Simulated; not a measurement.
(1) Predict a relaxed structure of trans-Ni(NH3)2(tfac)2 (C₁₀H₁₄F₆N₂NiO₄), charge 0, triplet, at PBE-D4/def2-SVP.

## Answers

(1) 
```xyz
37

C     2.949    0.232   -0.131
C     4.307    0.119    0.534
C     2.896    0.493   -1.533
C     1.709    0.739   -2.248
C     1.824    1.096   -3.746
C    -2.948   -0.234    0.131
C    -4.307   -0.121   -0.535
C    -2.896   -0.492    1.533
C    -1.709   -0.738    2.248
C    -1.825   -1.093    3.747
F     3.102    1.141   -4.194
F     1.266    2.303   -3.985
F     1.165    0.181   -4.494
F    -1.267   -2.301    3.987
F    -3.102   -1.137    4.195
F    -1.164   -0.179    4.494
N    -0.311    1.954    0.679
N     0.311   -1.955   -0.679
Ni    0.000   -0.001    0.000
O     1.941    0.101    0.629
O     0.508    0.713   -1.840
O    -1.940   -0.103   -0.629
O    -0.508   -0.713    1.840
H    -1.188    2.082    1.202
H    -0.326    2.606   -0.117
H     0.461    2.233    1.299
H    -0.461   -2.234   -1.299
H     0.326   -2.607    0.117
H     1.187   -2.083   -1.202
H     4.344   -0.806    1.143
H     4.437    0.964    1.243
H     5.146    0.127   -0.186
H     3.843    0.572   -2.080
H    -4.440   -0.970   -1.238
H    -4.341    0.801   -1.149
H    -5.145   -0.122    0.186
H    -3.843   -0.570    2.080
```
Point group Ci (tolerance 0.1 Å). The metal has 6 neighbours: N 2.09 Å, N 2.09 Å, O 2.04 Å, O 2.04 Å, O 2.04 Å, O 2.04 Å. This is one stationary point.

Single mean-field runs in def2-SVP are fitted with def2-universal-jkfit.

The PBE-D4/def2-SVP relaxation behind this (37 atoms in its input) needed 4.2 min of wall time on one NVIDIA H100 GPU, with 2 threads of AMD EPYC 7R13. The command was `dft run in.yaml --threads 2 --pin off --events-out ev --progress --plain --max-ram 32768MiB --backend cuda --devices 0, --max-vram 18GiB`. The host and GPU were shared with other jobs. The program was a development build.
